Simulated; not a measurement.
`C[Si](N)(N)Cl` + H₂ → `C[SiH](N)Cl` + NH₃  (hydrogenolysis of the Si–N bond)

Calculated with an electronic-structure code (gas phase, PBE0-D4/def2-TZVP geometries, no zero-point term in ΔE). CBS: MP2 limit from def2 TZ/QZ plus the TZ coupled-cluster correction, frozen cores. This one scheme is used for every species. Functionals use def2-TZVPP. HSE06 is defined as in plane-wave codes. Each species was taken in one conformer, which may not be the lowest.

| level | ΔE (kJ/mol) | difference from CCSD(T)/CBS |
| --- | --- | --- |
| r2SCAN0-D4 | 50.1 | 1.6 |
| HSE06-D4 | 44.3 | -4.2 |
| BHLYP-D4 | 48.2 | -0.3 |
| ωB97M-V | 49.3 | 0.8 |
| PBE-QIDH | 46.0 | -2.5 |
| revPBE | 31.6 | -16.9 |
| BLYP | 34.3 | -14.2 |
| r2SCAN | 49.3 | 0.8 |
| HF/def2-SVP | 25.4 | -23.1 |
| HF/def2-TZVPP | 33.3 | -15.2 |
| CCSD(T)/CBS | 48.5 | 0 |

Largest T1 diagnostic among the species: 0.009.

Leaving LDA and LC-ωPBE aside and taking each functional with its dispersion term where it has one, the values, not all of them listed here, spread over 7.8 kJ/mol, from B2PLYP to r2SCAN-D4. LDA lies +13.1 kJ/mol from PBE without D4. In def2-TZVPP, CCSD(T) changes the Hartree–Fock value by +12.7 kJ/mol (the triples alone add +3.0 kJ/mol) and MP2 changes it by +19.5 kJ/mol. From BLYP to BHLYP (50 % exact exchange), in def2-TZVPP and without D4, ΔE moves by +5.3 kJ/mol.

CCSD(T)/CBS has its own doubt, a few kJ/mol and more with outer-core shells, so smaller differences from it don't rank the levels.

Wall-clock times of runs on species here (2 to 12 atoms): LC-wPBE/def2-TZVPP single point (2 runs), 0.75 to 3 s each on 2 to 4 threads; PBE0-D4/def2-TZVP vibrational analysis (4 runs), 0.15 s to 2.6 min each on 2 to 4 threads, plus one NVIDIA H100 GPU for one of the runs. They ran on AMD EPYC 7R13 or Arm Neoverse V2 (where recorded). Some hosts and some GPUs were shared, and the program was a development build.
